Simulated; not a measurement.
C3H6AlFSi can be A, `C=[C]1[Al]([CH3])[SiH]1F`, or B, `F[C]1=C([SiH3])[CH2][AlH]1`.

Isolated molecules relaxed with PBE0-D4/def2-TZVP; ΔE leaves out vibrations. CCSD(T)/CBS is the MP2 limit (def2-TZVPP, def2-QZVPP) plus CCSD(T) − MP2 in def2-TZVPP, frozen cores. Functionals use def2-TZVPP.

**Question.** Which is lower in electronic energy at CCSD(T)/CBS, and by how much? (An estimate is asked.)

**Answer.** The calculation gave: A, by 35.9 kcal/mol.

**Question.** Give E(B) − E(A) in kcal/mol with B2PLYP, ωB97M-V, CCSD(T)/def2-TZVPP, MP2/def2-TZVPP, CCSD/def2-TZVPP, r2SCAN-D4, PBE0-D4. (Estimate.)

**Answer.** Computed: B2PLYP 35.7, ωB97M-V 32.5, CCSD(T)/def2-TZVPP 34.4, MP2/def2-TZVPP 35.2, CCSD/def2-TZVPP 33.4, r2SCAN-D4 37.8, PBE0-D4 35.1. None reverses the order clearly.

Largest T1 diagnostic: 0.015.

In def2-TZVPP, CCSD(T) changes the Hartree–Fock value by +5.7 kcal/mol (the triples alone add +1.0 kcal/mol) and MP2 changes it by +6.5 kcal/mol. From PBE to PBE0 (25 % exact exchange), in def2-TZVPP and without D4, E(B) − E(A) moves by −2.0 kcal/mol.

Wall times of runs on species here (12 atoms): PBE0-D4/def2-TZVPP single point (2 runs), 3.6 to 4.2 s each; CCSD(T)/def2-TZVPP single point (2 runs), 4.5 to 4.6 min each. They ran on 4 threads of Arm Neoverse V2 or Intel Xeon 6975P-C. The hosts were shared with other jobs. The program was a development build.
